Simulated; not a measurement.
The gradient vanishes at this geometry of H2OSi.

```xyz
4

Si    -0.0455     0.2538     0.3780
O      1.3471    -0.6059     0.0983
H     -0.1733     1.1408    -0.8286
H     -1.1282    -0.7886     0.3523
```
Charge 0, spin multiplicity 3.

Is this stationary point a minimum or a saddle point for B3LYP (VWN5)/def2-TZVP, unrestricted as run? Give the evidence from the Hessian.

Minimum. Modes (cm⁻¹): 437, 676, 802, 853, 2052, 2090. At this level the state lies 238.3 kJ/mol above the end found at multiplicity 1. At this point <S²> = 2.01.
